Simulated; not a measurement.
Born–Oppenheimer molecular dynamics of C3H11FSi (16 atoms, charge 0, multiplicity 1). It starts at the highest image of a converged band. Of that band: Neighbouring images differ by up to 2.7 eV, so the band resolves the path poorly. A vibrational analysis at the climbing image gives one clearly imaginary mode, 1220i cm⁻¹: a first-order saddle point.

Theory: RKS BHLYP/6-31G* in the program.

```
ensemble                      : NVE (velocity Verlet)
time step                     : 0.5 fs
steps asked                   : 200
starting velocities drawn for : 100 K
seed                          : 3740
```

Frames 1 fs apart, positions in Å.

Velocities at 35.0 fs (Å/ps):

```
Si -9.58 4.15 -1.60
F 15.77 -17.66 6.90
C -0.11 4.67 7.71
C -6.94 9.18 -5.54
H 4.00 -2.44 27.12
H 53.80 -26.51 -23.86
C 2.04 3.33 -4.29
H 4.52 10.18 16.15
H 6.39 -11.23 4.44
H -6.94 -5.75 -16.85
H -11.86 18.83 -21.28
H 8.68 1.85 -13.30
H -8.56 25.34 -18.38
H -4.17 11.14 -3.13
H -7.43 -7.83 -6.08
H -8.99 -0.99 -5.06
```

```xyz
16
Properties=species:S:1:pos:R:3 time_fs=35.0 energy_less_start_eV=-1.199 T=763
Si 0.402 0.250 -0.119
F 1.892 -1.544 0.875
C 0.325 -1.098 -1.463
C -0.737 1.659 -0.676
H 1.783 0.753 0.005
H 1.914 -1.824 1.737
C -0.374 -0.077 1.471
H 1.259 -1.645 -1.547
H 0.120 -0.594 -2.424
H -0.501 -1.777 -1.319
H -0.811 2.406 0.135
H -0.452 2.179 -1.581
H -1.754 1.263 -0.839
H -1.424 -0.269 1.247
H 0.026 -0.926 2.038
H -0.324 0.873 2.018
16
Properties=species:S:1:pos:R:3 time_fs=36.0 energy_less_start_eV=-1.192 T=759
Si 0.393 0.254 -0.121
F 1.908 -1.562 0.882
C 0.325 -1.093 -1.456
C -0.744 1.669 -0.681
H 1.786 0.751 0.032
H 1.968 -1.852 1.720
C -0.372 -0.074 1.467
H 1.263 -1.635 -1.531
H 0.128 -0.606 -2.417
H -0.508 -1.784 -1.334
H -0.823 2.424 0.112
H -0.443 2.182 -1.595
H -1.761 1.289 -0.857
H -1.428 -0.258 1.246
H 0.017 -0.931 2.033
H -0.333 0.870 2.014
16
Properties=species:S:1:pos:R:3 time_fs=37.0 energy_less_start_eV=-1.219 T=773
Si 0.383 0.258 -0.123
F 1.924 -1.580 0.888
C 0.325 -1.088 -1.448
C -0.751 1.678 -0.687
H 1.788 0.750 0.058
H 2.024 -1.888 1.724
C -0.371 -0.072 1.465
H 1.265 -1.627 -1.514
H 0.138 -0.619 -2.410
H -0.514 -1.793 -1.348
H -0.834 2.440 0.086
H -0.433 2.183 -1.608
H -1.765 1.316 -0.874
H -1.432 -0.247 1.247
H 0.005 -0.930 2.027
H -0.342 0.862 2.014
16
Properties=species:S:1:pos:R:3 time_fs=38.0 energy_less_start_eV=-1.240 T=785
Si 0.374 0.263 -0.127
F 1.941 -1.597 0.892
C 0.324 -1.083 -1.441
C -0.758 1.688 -0.693
H 1.786 0.751 0.081
H 2.081 -1.928 1.743
C -0.371 -0.070 1.463
H 1.266 -1.620 -1.498
H 0.150 -0.630 -2.404
H -0.515 -1.800 -1.359
H -0.845 2.457 0.061
H -0.423 2.183 -1.618
H -1.768 1.342 -0.891
H -1.434 -0.238 1.251
H -0.008 -0.923 2.022
H -0.349 0.854 2.019
16
Properties=species:S:1:pos:R:3 time_fs=39.0 energy_less_start_eV=-1.219 T=774
Si 0.365 0.268 -0.130
F 1.957 -1.615 0.897
C 0.323 -1.077 -1.434
C -0.765 1.698 -0.700
H 1.780 0.751 0.101
H 2.139 -1.969 1.763
C -0.373 -0.069 1.462
H 1.266 -1.614 -1.481
H 0.163 -0.638 -2.401
H -0.511 -1.804 -1.366
H -0.856 2.475 0.037
H -0.414 2.182 -1.626
H -1.772 1.365 -0.907
H -1.435 -0.230 1.257
H -0.022 -0.915 2.019
H -0.354 0.846 2.028
16
Properties=species:S:1:pos:R:3 time_fs=40.0 energy_less_start_eV=-1.209 T=769
Si 0.357 0.274 -0.135
F 1.974 -1.634 0.903
C 0.322 -1.073 -1.427
C -0.771 1.707 -0.707
H 1.768 0.752 0.116
H 2.193 -2.003 1.769
C -0.375 -0.069 1.462
H 1.264 -1.610 -1.463
H 0.178 -0.642 -2.403
H -0.501 -1.806 -1.369
H -0.865 2.497 0.018
H -0.406 2.178 -1.630
H -1.778 1.386 -0.924
H -1.436 -0.223 1.265
H -0.033 -0.908 2.020
H -0.357 0.839 2.043
16
Properties=species:S:1:pos:R:3 time_fs=41.0 energy_less_start_eV=-1.255 T=794
Si 0.348 0.280 -0.139
F 1.991 -1.653 0.909
C 0.320 -1.069 -1.420
C -0.776 1.717 -0.716
H 1.751 0.753 0.128
H 2.243 -2.029 1.757
C -0.379 -0.068 1.463
H 1.262 -1.607 -1.444
H 0.194 -0.642 -2.409
H -0.488 -1.804 -1.367
H -0.873 2.520 0.003
H -0.398 2.174 -1.632
H -1.787 1.403 -0.942
H -1.438 -0.217 1.275
H -0.041 -0.904 2.025
H -0.358 0.834 2.062
16
Properties=species:S:1:pos:R:3 time_fs=42.0 energy_less_start_eV=-1.322 T=830
Si 0.340 0.287 -0.144
F 2.009 -1.672 0.917
C 0.318 -1.065 -1.414
C -0.781 1.727 -0.724
H 1.730 0.755 0.134
H 2.287 -2.048 1.729
C -0.384 -0.068 1.465
H 1.260 -1.605 -1.424
H 0.210 -0.639 -2.416
H -0.473 -1.801 -1.361
H -0.879 2.545 -0.009
H -0.390 2.170 -1.634
H -1.798 1.417 -0.959
H -1.443 -0.214 1.285
H -0.045 -0.905 2.034
H -0.356 0.830 2.084
16
Properties=species:S:1:pos:R:3 time_fs=43.0 energy_less_start_eV=-1.340 T=840
Si 0.332 0.294 -0.149
F 2.027 -1.692 0.925
C 0.317 -1.062 -1.408
C -0.786 1.738 -0.734
H 1.708 0.758 0.136
H 2.330 -2.063 1.694
C -0.391 -0.068 1.467
H 1.257 -1.604 -1.403
H 0.228 -0.635 -2.422
H -0.461 -1.799 -1.351
H -0.883 2.567 -0.020
H -0.382 2.167 -1.637
H -1.808 1.428 -0.976
H -1.451 -0.213 1.296
H -0.045 -0.910 2.046
H -0.351 0.825 2.106
16
Properties=species:S:1:pos:R:3 time_fs=44.0 energy_less_start_eV=-1.327 T=834
Si 0.324 0.301 -0.154
F 2.045 -1.712 0.932
C 0.316 -1.059 -1.404
C -0.790 1.748 -0.743
H 1.686 0.763 0.133
H 2.376 -2.082 1.669
C -0.398 -0.067 1.471
H 1.255 -1.603 -1.380
H 0.246 -0.632 -2.424
H -0.453 -1.798 -1.338
H -0.886 2.587 -0.032
H -0.372 2.166 -1.645
H -1.816 1.438 -0.991
H -1.462 -0.214 1.308
H -0.043 -0.917 2.057
H -0.345 0.818 2.126
16
Properties=species:S:1:pos:R:3 time_fs=45.0 energy_less_start_eV=-1.367 T=856
Si 0.315 0.309 -0.159
F 2.062 -1.732 0.939
C 0.316 -1.055 -1.401
C -0.795 1.758 -0.752
H 1.667 0.770 0.126
H 2.430 -2.110 1.661
C -0.406 -0.067 1.476
H 1.254 -1.602 -1.357
H 0.265 -0.630 -2.421
H -0.452 -1.800 -1.321
H -0.886 2.600 -0.044
H -0.363 2.167 -1.656
H -1.821 1.446 -1.006
H -1.475 -0.216 1.321
H -0.041 -0.922 2.065
H -0.337 0.808 2.143
16
Properties=species:S:1:pos:R:3 time_fs=46.0 energy_less_start_eV=-1.430 T=890
Si 0.307 0.317 -0.164
F 2.079 -1.751 0.944
C 0.316 -1.052 -1.399
C -0.799 1.768 -0.761
H 1.652 0.781 0.115
H 2.491 -2.145 1.668
C -0.415 -0.068 1.483
H 1.253 -1.600 -1.333
H 0.282 -0.630 -2.413
H -0.457 -1.803 -1.303
H -0.885 2.609 -0.058
H -0.353 2.170 -1.670
H -1.821 1.454 -1.019
H -1.489 -0.219 1.335
H -0.038 -0.925 2.068
H -0.328 0.796 2.156
```

Of the whole run (100 fs, mean temperature of the second half 856 K): The conserved energy stayed within 0.095 meV per atom of its start (net change 0.039 meV per atom), so the integration is sound. The kinetic energy rose, since the run started high on the potential surface and went downhill. It ends in pieces (C3H10Si + FH), so much of that is their flight and rotation, not heat. A run of 0.1 ps of so small a system gives no equilibrium averages. The orbitals stay closed-shell, which can raise the energy where a bond breaks towards radicals; this wasn't checked here.

The run took 8 min on 2 threads of Intel(R) Xeon(R) Platinum 8488C (Sapphire Rapids), on a shared host, peak memory 0.25 GiB.
